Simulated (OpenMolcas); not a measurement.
Computed transition rates of Tm3+

```json
{
 "Program": "OpenMolcas 26.06",
 "Method": "CASSCF",
 "Basis": "ANO-RCC-VTZP [8s7p5d3f2g1h]",
 "Scalar Hamiltonian": "DKH2, point nucleus",
 "Active space": "12 electrons in 7 orbitals (4f)",
 "State averaging": "2S+1 = 3 even, 21 roots; 2S+1 = 1 even, 28 roots (27 in the spin-orbit step)",
 "Spin-orbit coupling": "RASSI with atomic mean-field integrals over the reference wave functions, term energies averaged over their components"
}
```

Rates come from the transition moments of the reference wave functions (E1 and E2 in the length form). At fixed line strength A goes as λ^-3 for E1 and M1 and as λ^-5 for E2, so a rate at the computed wavelength can be rescaled to the measured one. Measured vacuum wavelengths follow from level energies in the list in Tchang-Brillet, Wyart, Meftah and Ait Mammar, Atoms 6, 52 (2018). Branching counts decays inside the model space alone, at computed energies, and the table is only a selection of the E2 and M1 lines, drawn from those between levels with measured partners.

| Upper | Lower | Type | λ computed (nm) | λ measured (nm) | Miss in energy % | A computed (s-1) | A rescaled (s-1) | Branching % |
| --- | --- | --- | --- | --- | --- | --- | --- | --- |
| 4f12 1G4 [58 %] | 4f12 3H5 | M1 | 733 | 771.8 | +5.3 | 2.39e+01 |  | 74.5 |
| 4f12 3P2 [73 %] | 4f12 3F3 | M1 | 332.2 | 414.6 | +24.8 | 1.60e+01 |  | 49.8 |
| 4f12 3H5 | 4f12 3H6 | M1 | 1204 | 1217 | +1.1 | 1.52e+01 | 1.47e+01 | 99.9 |
| 4f12 1I6 | 4f12 3H6 | M1 | 241.1 | 283.1 | +17.4 | 1.41e+01 |  | 72.9 |
| 4f12 1G4 [58 %] | 4f12 3H4 [59 %] | M1 | 1157 | 1159 | +0.2 | 6.34e+00 |  | 19.8 |
| 4f12 1I6 | 4f12 3H5 | M1 | 301.5 | 368.8 | +22.3 | 5.19e+00 |  | 26.8 |
| 4f12 3H4 [59 %] | 4f12 3H5 | M1 | 2001 | 2309 | +15.4 | 2.38e+00 | 1.55e+00 | 38.6 |
| 4f12 1G4 [58 %] | 4f12 3F3 | M1 | 1778 | 1478 | -16.9 | 4.60e-01 |  | 1.4 |
| 4f12 3P2 [73 %] | 4f12 3H4 [59 %] | E2 | 301.9 | 384.8 | +27.5 | 2.66e-01 | 7.91e-02 | 0.8 |
| 4f12 3F3 | 4f12 3H4 [59 %] | M1 | 3310 | 5367 | +62.1 | 2.46e-01 |  | 2.0 |
| 4f12 3F2 | 4f12 3F3 | M1 | 7297 | 14720 | +101.8 | 7.94e-02 | 9.67e-03 | 99.0 |

Spin-changing lines and M1 lines between different terms are not rescaled, since their strength hangs on the term gaps too.

The largest correction is for 4f12 3F2 → 4f12 3F3 (M1): 7.94e-02 × (7297 / 14720)^3 = 9.67e-03 s-1, a factor of 0.122.

The computed rate and branching of 4f12 3H5 → 4f12 3H6 give the upper level a radiative lifetime of 0.999 / 1.52e+01 s-1 = 6.57e-02 s, counting decays inside the model space alone. The rescaled rate gives about 6.8e-02 s.

The pairing of single computed levels and their measured partners. Energies are in cm-1, and the miss is computed minus measured.

| Level | Measured | Computed | Miss | Term weight % | Paired by | Pair |
| --- | --- | --- | --- | --- | --- | --- |
| 4f12 3H4 | 12547 | 13303 | +756 | 59 | name (listed term from a fit) | firm |
| 4f12 3F3 | 14410 | 16324 | +1914 | 100 | name (listed term from a fit) | firm |
| 4f12 3F2 | 15090 | 17694 | +2604 | 85 | name (listed term from a fit) | firm |
| 4f12 3P2 | 38532 | 46427 | +7895 | 73 | name (listed term from a fit) | firm |

"Name" means that the configuration has one term of that name, and list and calculation one level of it with that J. These measured values were read from a digital text, not a scan. The pairing is firm, so the calculation misses by these amounts.

These are rates of the free ion; in crystals, glasses and complexes forced electric-dipole and non-radiative decay shorten such lifetimes by orders of magnitude. No measured rate stands beside these. Rescaling mends the energy factor alone: line strengths can still be far off where a level mixes with configurations outside the active space, and weak or spin-changing lines hang on small mixing coefficients that depend on the term gaps too, so rescaling need not improve them.

Some high roots are left out of the spin-orbit mixing, which shifts the levels that they would mix with. Measured partners are found by configuration, term and J, whatever the size of the miss. A level has none where the measured list used here lacks it or the names do not pair, as when under 55 % of the level is one term. A level without a partner can miss by more than the paired ones, and the real levels can be mixed otherwise than the computed ones. Only configurations of the active space appear.

The term weight is that of the spin-free term in the level, not the purity of its configuration. A share in square brackets marks a mixed level and gives the weight of the term that names it.

The OpenMolcas run behind this took 12 s of wall time on one thread of Arm Neoverse V2. The command was `OMP_NUM_THREADS=1 MOLCAS_MEM=2252 MOLCAS_PROJECT=a pymolcas a.inp > a.log`. The host was shared, so the time is rough.
